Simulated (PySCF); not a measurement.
From results back to the method.

Compound: CH₅BCl₂OSi.
SMILES: `CO[SiH2]B(Cl)Cl`

The closed-shell ground state was solved 7 times with PySCF (density fitting, gas phase), always in the pcSseg-1 basis (148 functions), with these functionals: B97-2, CAM-B3LYP, HF, KT3, LDA, mPW1PW91 and wB97X-D. One conformer (not necessarily the lowest) at the PBE0-D3(BJ)/def2-SVP geometry, without solvent, vibrations or thermal averaging.

| row | total energy (Eh) | HOMO (eV) | LUMO (eV) | dipole (D) |
| --- | --- | --- | --- | --- |
| P | -1351.1449 | -7.95 | -2.15 | 1.72 |
| Q | -1351.0584 | -10.13 | -0.35 | 1.88 |
| R | -1361.6755 | -6.80 | -2.94 | 1.49 |
| S | -1345.8106 | -6.74 | -3.23 | 1.58 |
| T | -1351.0864 | -9.61 | -0.96 | 1.80 |
| U | -1351.1279 | -8.25 | -2.16 | 1.75 |
| V | -1348.2627 | -11.42 | 1.47 | 2.21 |

**Question.** Which functional belongs to which row?

**Answer.** P = B97-2, Q = wB97X-D, R = KT3, S = LDA, T = CAM-B3LYP, U = mPW1PW91, V = HF. By rising HOMO–LUMO gap: LDA (LDA) 3.51 eV; KT3 (GGA) 3.86 eV; B97-2 (global hybrid, 21 % exact exchange) 5.80 eV; mPW1PW91 (global hybrid, 25 % exact exchange) 6.09 eV; CAM-B3LYP (range-separated hybrid) 8.65 eV; wB97X-D (range-separated hybrid) 9.78 eV; HF (all exact exchange) 12.89 eV. Total energies of different functionals aren't bounds to one another; each is stationary for its own functional.

Shape of the structure used: `[CH3:1][O:2][SiH2:3][B:4]([Cl:5])[Cl:6]`: C1–O2–Si3–B4 -176°, O2–Si3–B4–Cl5 176°.

The pairwise dispersion term of wB97X-D wasn't added to the energies; at a given geometry it leaves orbitals and properties as they are.

Wall time of the runs with 11 atoms in the input: HF/pcSseg-1 NMR shielding, 6.9 s; B97-2/pcSseg-1 NMR shielding, 12 s; mPW1PW91/pcSseg-1 NMR shielding, 12 s; LDA/pcSseg-1 NMR shielding, 12 s; KT3/pcSseg-1 NMR shielding, 17 s; CAM-B3LYP/pcSseg-1 NMR shielding, 17 s; wB97X-D/pcSseg-1 NMR shielding, 21 s. They ran on one thread of Arm Neoverse V2. Each time covers all that its run computed. The hosts were shared with other jobs, which can slow a run.
